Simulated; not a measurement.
**Reading a saddle point**

A first-order saddle point of CH3BClF, closed shell, PBE0-D4/def2-TZVP, with one imaginary mode of 604i cm⁻¹:

B1  (0.350, 0.249, 0.545)
F2  (0.470, -1.473, 0.578)
C3  (-0.574, 0.399, -0.523)
H4  (0.234, -1.131, -0.365)
Cl5  (1.544, 0.929, 1.562)
H6  (-0.630, 1.317, -1.096)
H7  (-1.394, -0.291, -0.702)
(Å)

Program: an electronic-structure code. Basis: def2-TZVPP and def2-QZVPP. Cores are frozen in the correlated methods. Extrapolation: Hartree–Fock as exp(−7.88 √X), correlation as X^−2.97.

**Question.** Which contacts change along the imaginary mode, and what lies on either side? (A judgement: the text doesn't fix the answer.)

**Answer.** By the calculation: The step is CH₃BClF ([CH3][B]([F])[Cl]) → CH₂BCl ([CH2][B][Cl]) + HF, with the molecules in contact on both sides. Shortening one way: F2–H4; lengthening the same way: B1–F2, C3–H4.
```tsv
pair	one side (Å)	saddle (Å)	other side (Å)
F2–H4	2.67	1.03	0.94
B1–F2	1.32	1.73	3.17
C3–H4	1.09	1.74	1.99
```

**Question.** Which side is lower, and how far does the saddle lie above each? (Judge from chemistry; the value comes from the calculation.)

**Answer.** By the calculation: The side with B1–F2, C3–H4 short is lower by 3.502 eV; the saddle lies 4.021 eV above it and 0.519 eV above the other (CCSD(T) at an estimated basis limit (MP2 extrapolated from triple and quadruple zeta, plus CCSD(T) − MP2 in triple zeta); electronic energies).

No T1 diagnostic of these runs exceeds 0.013.

Labels in which every atom is bracketed show which atoms are joined, not bond orders.

For scale, one of the runs: CCSD(T)/def2-TZVPP, 177 basis functions, launched by `dft run in.yaml --threads 2 --pin off --events-out ev --progress --plain --max-ram 4352MiB`. Hardware: 2 CPU threads of an Intel Xeon Platinum 8259CL, shared host. Wall time 40 s; peak host memory 1.7 GiB.
